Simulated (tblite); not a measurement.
Problem. Give a GFN2-xTB geometry of InChI=1S/C6H7NO/c1-3-6(8)5(2)4-7/h2-3H2,1H3/q+1. (Charge +1 and doublet state.)

Solution. 
```xyz
15
C6H7NO angstrom
C     -2.485   -0.844   -0.388
C     -1.480    0.019   -0.275
C     -1.594    1.393   -0.602
N     -1.759    2.491   -0.870
C     -0.115   -0.447    0.237
O     -0.009   -1.392    0.934
C      1.017    0.451   -0.257
C      2.357   -0.225   -0.141
H     -3.461   -0.519   -0.728
H     -2.386   -1.895   -0.160
H      0.813    0.781   -1.279
H      0.948    1.328    0.404
H      3.118    0.487   -0.481
H      2.454   -1.090   -0.800
H      2.576   -0.529    0.880
```

Orientation and origin are arbitrary. Atoms count from 1 in this order. C5 (carbon bonded to 2 C and O) is planar (angles 126.5°, 121.5° and 112.0°, sum 360.0°, 0.00 Å off the plane of its three neighbours). C1 (carbon bonded to C and 2 H) is planar (angles 123.0°, 120.8° and 116.2°, sum 360.0°, 0.00 Å off the plane of its three neighbours). Of the pairs four or more bonds apart, C3···H11 is among the closest relative to their van der Waals radii: 2.57 Å, 89 % of the sum of Bondi's values. The C–C distances run from 1.329 Å (C1–C2, drawn single) to 1.530 Å (C2–C5, drawn single in one of several resonance forms), a spread of 0.201 Å.

Bonds between heavy atoms (Å): C1–C2 1.329, C2–C3 1.417, C3≡N4 1.142, C2–C5 1.530, C5=O6 1.179, C5–C7 1.528, C7–C8 1.505.

Structure optimised with GFN2-xTB, isolated species. This method treats the open shell by occupation alone, without spin polarisation.

Point group: C1 (no symmetry element, even within 0.4 Å). Its GFN2-xTB frequencies are all real (lowest 29 cm⁻¹). Torsions: H–C1–C2–C3 -1° and 178°, C1–C2–C5–O6 -25°, C2–C5–C7–C8 -162°. 3 starts were optimised and ended at 0.00, 0.15 and 1.71 kcal/mol (GFN2-xTB); the lowest of these is shown.

One conformer stands for the species.

All values are computed, not measured.

Wall-clock times with 15 atoms in the input: GFN2-xTB harmonic vibrations run, 0.45 s; GFN2-xTB geometry optimisation, 0.72 s. They ran on one thread of Arm Neoverse V1. This isn't a like-for-like benchmark. The hosts were shared with other jobs.
